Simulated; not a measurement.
`COB(O)O` + silanol → `OB(O)O[SiH3]` + CH₃OH  (ligand exchange at a B–O bond)

Computed with an electronic-structure code on PBE0-D4/def2-TZVP structures; ΔE is electronic, products minus reactants. CCSD(T)/CBS is the MP2 limit (def2-TZVPP, def2-QZVPP) plus CCSD(T) − MP2 in def2-TZVPP, frozen cores. This one scheme is used for every species. Functionals use def2-TZVPP. Each species was taken in one conformer, which may not be the lowest.

| level | ΔE (kJ/mol) |
| --- | --- |
| PBE-D4 | -0.6 |
| r2SCANh-D4 | -1.3 |
| r2SCAN0-D4 | -1.9 |
| PBE0 | -1.2 |
| CCSD(T)/def2-SVP | -3.8 |
| CCSD/def2-TZVPP | -2.3 |
| MP2/def2-QZVPP | -0.9 |
| HF/CBS(def2) | -6.0 |

What does CCSD(T)/CBS give? (Estimate.)

Computed: -2.0 kJ/mol. The listed levels differ from it by 1.4, 0.7, 0.1, 0.8, -1.8, -0.3, 1.1, -4.0 kJ/mol.

Largest T1 diagnostic among the species: 0.012.

In def2-TZVPP, CCSD(T) changes the Hartree–Fock value by +3.8 kJ/mol (the triples alone add +0.7 kJ/mol) and MP2 changes it by +4.9 kJ/mol. Leaving LDA and LC-ωPBE aside and taking each functional with its dispersion term where it has one, the values, not all of them listed here, spread over 3.6 kJ/mol, from BHLYP-D4 to PBE-D4.

CCSD(T)/CBS has its own doubt, a few kJ/mol and more with outer-core shells, so smaller differences from it don't rank the levels.

Wall-clock times of runs on species here (6 to 10 atoms): PBE0-D4/def2-TZVPP single point (4 runs), 1 to 2.5 s each on 2 to 4 threads; CCSD(T)/def2-QZVPP single point, 87 s on 2 threads. They ran on Arm Neoverse V1 or Arm Neoverse V2 (where recorded). Some hosts were shared, and the program was a development build.
